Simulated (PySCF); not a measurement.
C2F3, charge +1, singlet, geometry from GFN2-xTB (a state made from the parent by changing its charge); PySCF with MP2/3-21G.

A correct input:

Here is a job for PySCF.
```python
from pyscf import gto, scf, mp

mol = gto.M(
    atom='''
F     1.15534573   -0.27859123    1.65921878
C     0.64791534   -0.21945991    0.54912857
C    -0.30479253    0.09007091   -0.33774232
F    -0.22913886    1.14836299   -1.06021752
F    -1.15495540   -0.78351243   -0.73992543
''',
    basis='3-21g',
    charge=1,
    verbose=4,
)

mf = scf.RHF(mol)
mf.kernel()

pt = mp.MP2(mf)
pt.kernel()
print('E(MP2) = %.10f' % pt.e_tot)
```

It converges to -372.03089 Eh.

Edit:
```diff
 mf = scf.RHF(mol)
-mf.kernel()
+mf.kernel
+print('E =', mf.e_tot)
```

Q: What happens when this is run?

A: mf.kernel was named but not called. The script prints E = 0, as no SCF has run by then; the correlated step runs the SCF itself and ends at -372.03089 Eh, so the printed SCF energy alone is wrong.

Edit:
```diff
 mf = scf.RHF(mol)
+mf.max_cycle = 4
 mf.kernel()
```

Q: What does the program do after this edit?

A: max_cycle is too small for the SCF. The run doesn't converge: `SCF not converged.`.

Edit:
```diff
     charge=1,
+    spin=2,
 )
-mf = scf.RHF(mol)
+mf = scf.UHF(mol)
 mf.kernel()
```

Q: What does the program do after this edit?

A: The spin was typed as 2, another state of the same parity. The run ends without an error, but with the wrong result: -372.00540 Eh against -372.03089 Eh for the correct input (16.00 kcal/mol). Signs: electrons (alpha, beta) 20, 18 in place of 19, 19; <S^2> 2.02 in place of 0.00; MP2 correlation energy -0.5137 Eh in place of -0.5387 Eh.

Edit:
```diff
 mf = scf.RHF(mol)
-mf.kernel()
```

Q: Predict the outcome of the edited job.

A: The SCF wasn't run ahead of the correlated step. The program accepts it and gives the same energy as the correct input, -372.03089 Eh, so here the slip does no harm.
